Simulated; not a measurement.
Consider the redistribution: `C[O][Al]([SH])[Br]` + `[CH3][SnH]([OH])[SH]` → `C[O][Al]([SH])[SH]` + `[CH3][SnH]([OH])[Br]`.

Computed with an electronic-structure code on PBE0-D4/def2-TZVP structures; ΔE is electronic, products minus reactants. CBS: MP2 limit from def2 TZ/QZ plus the TZ coupled-cluster correction, frozen cores. Functionals use def2-TZVPP. B3LYP here is the variant with VWN-RPA as its local correlation; programs differ in this. Elements past krypton have def2 core potentials. For Br, Sn outer-core shells are correlated without core-valence functions, which leaves a few kJ/mol of doubt a bond. Scalar relativity is left out up to krypton. One conformer a species, not always the lowest.

```
             level  ΔE (kcal/mol)  difference from CCSD(T)/CBS
            PBE-D4            0.9                         -0.3
         r2SCAN-D4            0.8                         -0.4
          B3LYP-D4            0.8                         -0.4
           ωB97X-V            0.8                         -0.4
           ωB97M-V            1.1                         -0.1
            B2PLYP            1.2                          0.0
             B3LYP            0.7                         -0.5
    MP2/def2-TZVPP            2.1                          0.9
SCS-MP2/def2-TZVPP            1.8                          0.6
   CCSD/def2-TZVPP            1.6                          0.4
CCSD(T)/def2-TZVPP            1.7                          0.5
     HF/def2-QZVPP            0.3                         -0.9
SCS-MP2/def2-QZVPP            1.5                          0.3
      HF/CBS(def2)            0.3                         -0.9
     MP2/CBS(def2)            1.6                          0.4
    CCSD/CBS(def2)            1.1                         -0.1
       CCSD(T)/CBS            1.2                            0
```

Largest T1 diagnostic among the species: 0.012.

In def2-TZVPP, CCSD(T) changes the Hartree–Fock value by +1.4 kcal/mol (the triples alone add +0.1 kcal/mol) and MP2 changes it by +1.7 kcal/mol.

CCSD(T)/CBS has its own doubt, a few kJ/mol and more with outer-core shells, so smaller differences from it don't rank the levels.

Wall times of runs on species here (9 to 10 atoms): PBE-D4/def2-TZVPP single point (4 runs), 1.6 to 4.1 s each on 2 to 4 threads; B3LYP-D4/def2-TZVPP single point (4 runs), 3.3 to 8 s each on 2 to 4 threads; MP2/def2-QZVPP single point (4 runs), 5.5 to 29 s each on 2 to 4 threads, plus one NVIDIA H100 GPU for one of the runs; CCSD(T)/def2-TZVPP single point (4 runs), 7.5 s to 3 min each on 2 to 4 threads, plus one NVIDIA H100 GPU for one of the runs. They ran on various AMD EPYC and Intel Xeon processors (where recorded). Some hosts and some GPUs were shared with other jobs. The program was a development build.
